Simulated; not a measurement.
Someone proposes this structure and relaxes it. FH5O2Si2 (intended: SMILES O[Si](O)(F)[SiH3]), all coordinates scaled by 0.85.

```xyz
10

O     -1.1131    -0.8962     0.9792
Si    -0.6495    -0.2975    -0.2683
O     -1.3523     0.9603    -0.5001
F     -0.9138    -1.1959    -1.3531
Si     1.2195     0.0259    -0.1647
H     -0.9217    -0.3309     1.5728
H     -1.1503     1.4437     0.1588
H      1.6126     0.5354    -1.2361
H      1.8174    -1.0541     0.0304
H      1.4510     0.8093     0.7811
```
Charge 0, spin multiplicity 1.

Where does a relaxation with PBE0/def2-TZVP, restricted take it?

After 12 energy evaluations the energy has fallen by 183.5 kcal/mol and the intended bonds are there. The end point (Cs): first-order saddle, 186i cm⁻¹. The lowest imaginary mode moves mainly H7, H6. The symmetry of the start probably held the run here.
Followed downhill from there, the structure relaxes by a further 3.10 kcal/mol and now the bonds are those of the previous point (now against before: another conformation, F–Si–O–H torsions 37/79° against 172°). The end point (C1): minimum.

Final geometry:
```xyz
10

O     -1.2746    -0.5682     1.3677
Si    -0.6942    -0.1126    -0.0937
O     -1.3465     1.3310    -0.4564
F     -1.1570    -1.2303    -1.1445
Si     1.6281     0.0837    -0.2165
H     -1.2774    -1.5025     1.5814
H     -2.2583     1.4949    -0.2057
H      2.0472     0.4876    -1.5837
H      2.2481    -1.2295     0.1089
H      2.1040     1.0934     0.7645
```

Bonds are judged by distance (1.2 times the sum of covalent radii, 1.32 for bridging hydrogen, 1.5 where pieces are held stiffly; atoms across a flat four-ring of two O, N, S or halogen bridges, and doubly bridged s-block atoms, are not joined).

The first relaxation and Hessian took roughly 7 core-minutes.
